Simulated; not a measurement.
def2 core potentials replace the inner electrons of Sn.

[(C2H5Sn)11SnO14(OH)6]2+, ethyl lost from a six-coordinate tin (charge 2, multiplicity 2)

Calculation: PBE-D3(BJ)/def2-SVP.

The highest occupied spin orbital comes out as -9.37 eV. The total energy comes out as -4947.2564 Ha.

```xyz
115

Sn     3.7415    -0.2674     0.0627
Sn     2.0885     2.5792     0.4679
Sn    -1.1837     2.5757     0.0700
Sn    -2.8183    -0.2527     0.4921
Sn    -1.1795    -3.0874     0.1077
Sn     2.0893    -3.0987     0.4987
O      3.0571     1.0963     1.5830
O      0.3150     2.6518     1.5853
O     -2.0273     1.3394     1.6063
O     -2.0222    -1.8113     1.6240
O      0.3233    -3.1324     1.6268
O      3.0633    -1.5973     1.6045
Sn     2.4000    -0.2256     3.1642
Sn    -0.5481     1.4833     3.1781
Sn    -0.5502    -1.9328     3.1967
O      0.4184    -0.2312     2.3738
O      1.4244     1.4850     4.1864
O     -1.3778    -0.2189     4.2722
O      1.3534    -1.8268     4.2918
O      2.8915     1.2902    -1.0432
O      0.5778     2.6399    -1.0544
O     -2.1238     1.0715    -1.0354
O     -2.1318    -1.6126    -1.0227
O      0.5804    -3.1975    -1.0208
O      2.9027    -1.8482    -1.0262
Sn     1.4375     1.4211    -2.6162
Sn    -1.5170    -0.2784    -2.6046
Sn     1.4397    -1.9888    -2.6085
O      0.4536    -0.2880    -1.7976
O     -0.4755     1.3147    -3.6831
O     -0.4600    -1.8517    -3.6847
O      2.3959    -0.2836    -3.6089
C      5.8923    -0.1115    -0.0962
C      6.3464     1.3428     0.0026
H      6.1508    -0.5847    -1.0647
H      6.2930    -0.7501     0.7166
H      7.4517     1.4021    -0.0748
H      5.9233     1.9630    -0.8131
H      6.0572     1.8031     0.9688
C      3.0803     4.4993     0.5367
C      2.2198     5.6089    -0.0615
H      4.0363     4.3508    -0.0045
H      3.3176     4.6648     1.6065
H      2.7568     6.5784    -0.0068
H      1.9762     5.4237    -1.1266
H      1.2643     5.7337     0.4872
C     -2.2526     4.4188    -0.3003
C     -2.3967     4.6779    -1.7983
H     -1.6793     5.2118     0.2197
H     -3.2282     4.3114     0.2140
H     -2.9466     5.6254    -1.9736
H     -1.4120     4.7732    -2.2992
H     -2.9635     3.8717    -2.3068
C     -4.9772    -0.1681     0.5725
C     -5.5194     1.1492     0.0232
H     -5.2402    -0.3312     1.6369
H     -5.3259    -1.0516     0.0007
H     -6.6269     1.1637     0.0864
H     -5.1470     2.0215     0.5975
H     -5.2459     1.3030    -1.0395
C     -2.3480    -4.9062     0.0563
C     -3.7790    -4.6734     0.5349
H     -1.7923    -5.6273     0.6890
H     -2.2956    -5.2664    -0.9905
H     -4.3537    -5.6217     0.4984
H     -3.8149    -4.3023     1.5784
H     -4.3142    -3.9408    -0.1025
C      3.1291    -4.9585     0.8720
C      3.2218    -5.2374     2.3699
H      4.1208    -4.8495     0.3901
H      2.5636    -5.7351     0.3199
H      3.7574    -6.1924     2.5496
H      3.7819    -4.4430     2.9038
H      2.2199    -5.3295     2.8360
C     -1.4391     3.0828     4.3550
C     -2.0864     4.1641     3.4987
H     -0.6053     3.4739     4.9712
H     -2.1599     2.5842     5.0335
H     -2.5230     4.9582     4.1395
H     -1.3471     4.6506     2.8315
H     -2.9054     3.7572     2.8724
C     -1.5033    -3.5158     4.3429
C     -2.9290    -3.1775     4.7620
H     -0.8376    -3.7045     5.2085
H     -1.4525    -4.3983     3.6736
H     -3.4008    -4.0426     5.2732
H     -2.9608    -2.3327     5.4801
H     -3.5669    -2.9188     3.8922
H      1.4242     1.4617     5.1651
H     -2.2800    -0.2225     4.6434
H      1.8304    -2.6428     4.5439
C      2.3173     3.0323    -3.7798
C      1.3164     4.1078    -4.1849
H      2.8060     2.5520    -4.6507
H      3.1210     3.4210    -3.1225
H      1.8261     4.9387    -4.7158
H      0.5437     3.7160    -4.8773
H      0.8027     4.5451    -3.3043
C     -3.3655    -0.2437    -3.7460
C     -3.8340     1.1663    -4.0877
H     -4.0898    -0.7918    -3.1106
H     -3.1741    -0.8560    -4.6496
H     -4.8103     1.1385    -4.6149
H     -3.9651     1.7889    -3.1791
H     -3.1241     1.6861    -4.7627
C      2.3530    -3.5735    -3.7863
C      2.9289    -4.7008    -2.9381
H      3.1288    -3.0597    -4.3884
H      1.5609    -3.9217    -4.4790
H      3.3841    -5.4801    -3.5840
H      3.7243    -4.3331    -2.2593
H      2.1484    -5.1938    -2.3250
H     -0.9504     2.1445    -3.8795
H     -0.9130    -2.6208    -4.0790
H      2.4230    -0.2843    -4.5854
```
Charge +2, spin multiplicity 2.
